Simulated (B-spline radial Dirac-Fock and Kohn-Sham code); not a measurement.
Magnetic form factor of the 4d shell of Bh⁶⁵⁺

System: Bh⁶⁵⁺, configuration [Kr] 4d6 (predicted ground configuration).

These are calculated numbers from a radial finite-basis atomic code; the model is Dirac-Fock orbitals of the configuration average with a finite nucleus. ⟨j_K⟩ is the integral of the 4d radial density with the spherical Bessel function j_K(4πsr), s = sin θ/λ.

| s (Å⁻¹) | ⟨j0⟩ | ⟨j2⟩ | ⟨j4⟩ |
| --- | --- | --- | --- |
| 0 | 1.0000 | 0.0000 | 0.0000 |
| 0.05 | 0.9987 | 0.0005 | 0.0000 |
| 0.1 | 0.9947 | 0.0021 | 0.0000 |
| 0.15 | 0.9880 | 0.0048 | 0.0000 |
| 0.2 | 0.9788 | 0.0084 | 0.0000 |
| 0.25 | 0.9671 | 0.0131 | 0.0001 |
| 0.3 | 0.9529 | 0.0187 | 0.0001 |
| 0.35 | 0.9364 | 0.0251 | 0.0002 |
| 0.4 | 0.9177 | 0.0324 | 0.0004 |
| 0.45 | 0.8968 | 0.0404 | 0.0006 |
| 0.5 | 0.8740 | 0.0491 | 0.0009 |
| 0.6 | 0.8231 | 0.0682 | 0.0019 |
| 0.7 | 0.7663 | 0.0889 | 0.0033 |
| 0.8 | 0.7049 | 0.1104 | 0.0054 |
| 0.9 | 0.6405 | 0.1321 | 0.0083 |
| 1 | 0.5745 | 0.1530 | 0.0121 |
| 1.1 | 0.5083 | 0.1727 | 0.0167 |
| 1.2 | 0.4432 | 0.1903 | 0.0222 |
| 1.4 | 0.3211 | 0.2179 | 0.0358 |
| 1.6 | 0.2153 | 0.2329 | 0.0521 |

Radial moments of the shell: ⟨r²⟩ = 0.07247, ⟨r⁴⟩ = 0.007667, ⟨r⁶⟩ = 0.001058 in powers of bohr.
